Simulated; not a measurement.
Values are calculated unless marked as measured or tabulated.
Question: These are the eigenvalues of the occupied orbitals of an atom or ion with whole-number occupations (eV). Level of theory: Dirac Kohn-Sham, relativistic LDA (MacDonald-Vosko exchange, VWN5 correlation), spin-unpolarised, spherical densities, finite nucleus; Fermi nuclear charge, rms radius of each element as measured or else 0.836 A^(1/3) + 0.57 fm (a radial shooting solver on a logarithmic mesh with Libxc functionals).

| orbital | eigenvalue |
|---|---|
| 1s1/2 | -160115.4 |
| 2s1/2 | -31910.24 |
| 2p1/2 | -30991.79 |
| 2p3/2 | -23560.20 |
| 3s1/2 | -8709.996 |
| 3p1/2 | -8275.588 |
| 3p3/2 | -6502.048 |
| 3d3/2 | -5825.433 |
| 3d5/2 | -5496.427 |
| 4s1/2 | -2694.460 |
| 4p1/2 | -2487.856 |
| 4p3/2 | -1993.406 |
| 4d3/2 | -1670.033 |
| 4d5/2 | -1584.304 |
| 4f5/2 | -1156.990 |
| 4f7/2 | -1132.270 |
| 5s1/2 | -955.8159 |
| 5p1/2 | -866.2049 |
| 5p3/2 | -725.7117 |
| 5d3/2 | -592.2878 |
| 5d5/2 | -570.2248 |
| 6s1/2 | -437.0699 |
| 5f5/2 | -410.1858 |
| 6p1/2 | -400.6312 |

Which element is it, and in what charge state? The configuration may be excited.

Answer: Z = 105, dubnium, charge +19: Db19+ in [Hg] 5f(5/2: 5, 7/2: 0) 6p(1/2: 1, 3/2: 0). The list shows which subshells hold electrons but not how many an open one holds; the 1s level, -5884.1 hartree, gives Z - s = 108.5 by -(Z - s)^2/2, which with screening and relativity narrows Z to a few neighbours, and the depths of the outer levels then fix element, charge and occupations together.

Run time: the calculation behind this needed 0.24 s of wall time on one thread (processor not recorded).
